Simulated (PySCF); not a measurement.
A PySCF script (with the pyscf-properties extension) for the NMR shieldings of `InChI=1S/C4H7B2BrO/c1-3-4-6(2)8-5-7/h5H,1-2H3`, on a GFN2-xTB geometry:

```python
import basis_set_exchange as bse
import numpy as np
from pyscf import gto, dft
from pyscf.prop import nmr

atoms = """
C     2.965772    1.427215    0.298795
C     1.705509    0.731548    0.195172
C     0.659589    0.136603    0.108289
B    -0.664452   -0.597825   -0.013401
C    -0.703692   -2.157602   -0.332531
O    -1.794176    0.078458    0.147393
B    -2.885067    0.759942    0.169487
Br   -3.559037    1.488502   -1.458617
H     3.389234    1.273667    1.291367
H     3.664754    1.044528   -0.444525
H     2.820440    2.495026    0.137514
H    -1.689496   -2.590663   -0.178899
H    -0.426531   -2.329037   -1.371574
H     0.011372   -2.707752    0.274121
H    -3.498634    0.955380    1.155498
"""
names = dict.fromkeys(["C", "B", "O", "Br", "H"], "pcSseg-1")
basis = {el: gto.basis.parse(bse.get_basis(n, elements=[el], fmt="nwchem")) for el, n in names.items()}
mol = gto.M(atom=atoms, basis=basis, charge=0, verbose=0)
mf = dft.RKS(mol, xc="PBE0")
mf.grids.level = 2
mf.grids.alignment = dft.numint.BLKSIZE   # the property module wants whole blocks of grid points
mf.conv_tol = 1e-9
mf.kernel()

calc = nmr.RKS(mf)   # GIAO
C = mf.mo_coeff
Co = C[:, mf.mo_occ > 0]
resp = mf.gen_response(singlet=True, hermi=2)
def vind(x):   # induced exchange potential for any number of trial vectors
    d = np.einsum("pi,xij,qj->xpq", C, 2 * x.reshape(-1, C.shape[1], Co.shape[1]), Co, optimize=True)
    return np.einsum("xpq,pi,qj->xij", resp(d - d.transpose(0, 2, 1)), C, Co, optimize=True).ravel()
mo1, _ = nmr.rhf.solve_mo1(calc, with_cphf=vind)
sigma = calc.kernel(mo1)
for i, s in enumerate(sigma):   # ppm
    w = np.linalg.eigvalsh((s + s.T) / 2)
    print("%2d %-2s iso %8.1f  s11 %8.1f  s22 %8.1f  s33 %8.1f" % (i, mol.atom_pure_symbol(i), w.mean(), *w))
```

**Question.** What does it print?

**Answer.** 
```
 0 C  iso    180.8  s11    172.6  s22    174.0  s33    196.0
 1 C  iso     70.1  s11    -18.8  s22      3.9  s33    225.2
 2 C  iso     96.5  s11      4.2  s22     11.7  s33    273.6
 3 B  iso     65.4  s11     14.5  s22     76.1  s33    105.6
 4 C  iso    176.1  s11    160.3  s22    172.7  s33    195.3
 5 O  iso     31.6  s11    -55.3  s22     64.0  s33     86.0
 6 B  iso     66.3  s11     35.8  s22     62.5  s33    100.6
 7 Br iso   2268.7  s11   1720.1  s22   2380.4  s33   2705.7
 8 H  iso     29.6  s11     24.8  s22     27.7  s33     36.2
 9 H  iso     29.5  s11     24.6  s22     27.9  s33     36.1
10 H  iso     29.6  s11     24.4  s22     28.2  s33     36.2
11 H  iso     31.3  s11     26.9  s22     30.1  s33     36.8
12 H  iso     30.9  s11     28.1  s22     28.5  s33     36.1
13 H  iso     30.8  s11     26.8  s22     29.5  s33     36.2
14 H  iso     25.8  s11     22.3  s22     23.9  s33     31.2
```

These numbers come from an equivalent density-fitted implementation of the same equations, which agrees with the script to about 0.01 ppm for H and up to a few tenths of a ppm for heavy atoms, so last digits may differ.

Relativistic effects, spin–orbit coupling among them, are left out; they matter for Br and for the light atoms bonded to it.

Size and cost of the density-fitted run: 195 basis functions, 38 s wall time on 1 thread of an Arm Neoverse V2, shared host; peak memory 0.79 GiB.
